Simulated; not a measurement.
## What each rung costs, and what it gives

Saddle point of C₂H₁₀F₂Si, closed shell (C₂H₈Si (C[SiH2]C) + HF + HF → CH₅FSi ([CH3][SiH2][F]) + CH₄ + HF; bonds formed: Si1–F7, C2–H8, H6–F9; bonds broken: Si1–C2, H6–F7, H8–F9), PBE0-D4/def2-TZVP structure:

```
15
angstrom
Si -0.6845 0.3213 -0.5256
C 0.4209 -1.4450 -0.7425
H -1.8926 -0.5517 -0.6780
H -0.6542 1.0963 -1.7813
C -0.9689 1.1629 1.1043
H 1.6496 0.5944 0.3898
F 1.3222 1.1702 -0.4667
H 0.8439 -0.8323 0.2867
F 1.6611 -0.3044 1.1835
H 1.4708 -1.7502 -0.8252
H -0.2099 -2.2847 -0.4702
H 0.2064 -1.1454 -1.7780
H -1.9991 1.5329 1.0944
H -0.2852 1.9892 1.2856
H -0.8807 0.4466 1.9234
```

Barriers are electronic and count from the start structure reached by relaxing down the imaginary mode.

Computed with an electronic-structure code (basis: as named in each row); correlated methods freeze the cores. B3LYP uses VWN-RPA correlation. Extrapolation: Hartree–Fock as exp(−7.88 √X), correlation as X^−2.97.

Times are rough, for one single point on 8 threads of a shared host (Intel Xeon).

The estimate by CCSD(T) at an estimated basis limit (MP2 extrapolated from triple and quadruple zeta, plus CCSD(T) − MP2 in triple zeta) is 179.5 kJ/mol.

| method | basis | time (s) | barrier (kJ/mol) | method less estimate |
| --- | --- | --- | --- | --- |
| HF | STO-3G | under 1 | 441.5 | 262.0 |
| PBE-D4 | STO-3G | under 1 | 91.4 | -88.1 |
| SPW92 | def2-SVP | under 1 | 47.7 | -131.8 |
| B3LYP-D4 | 6-31G | 1 | 129.4 | -50.1 |
| PBE-D4 | def2-SVP | 2 | 103.3 | -76.2 |
| PBE0-D4 | def2-SVP | 2 | 134.9 | -44.6 |
| SPW92 | def2-TZVPP | 2 | 76.4 | -103.1 |
| PBE-D4 | def2-TZVPP | 3 | 130.4 | -49.1 |
| BLYP-D4 | def2-TZVPP | 3 | 147.7 | -31.8 |
| B3LYP-D4 | def2-TZVPP | 4 | 164.9 | -14.6 |
| wB97M-V | def2-SVP | 5 | 136.6 | -42.9 |
| BHLYP-D4 | def2-TZVPP | 5 | 190.8 | 11.3 |
| PBE0-D4 | def2-TZVPP | 5 | 155.1 | -24.4 |
| r2SCAN-D4 | def2-TZVPP | 6 | 139.0 | -40.5 |
| CAM-B3LYP-D4 | def2-TZVPP | 6 | 162.2 | -17.3 |
| r2SCAN0-D4 | def2-TZVPP | 6 | 158.5 | -21.0 |
| B2PLYP | def2-TZVPP | 8 | 175.1 | -4.4 |
| RPA on PBE | def2-TZVPP | 8 | 177.9 | -1.6 |
| B97M-V | def2-TZVPP | 9 | 166.3 | -13.2 |
| PBE-QIDH | def2-TZVPP | 10 | 171.9 | -7.6 |
| wB97X-V | def2-TZVPP | 10 | 164.9 | -14.6 |
| wB97M-V | def2-TZVPP | 10 | 159.7 | -19.8 |
| CCSD(T) | def2-SVP | 11 | 184.7 | 5.2 |
| MP2 | def2-QZVPP | 39 | 172.4 | -7.1 |
| CCSD(T) | def2-TZVPP | 270 | 181.7 | 2.2 |

All methods are single points on the PBE0-D4 structures.

No T1 diagnostic of these runs exceeds 0.012.

Labels in which every atom is bracketed show which atoms are joined, not bond orders.
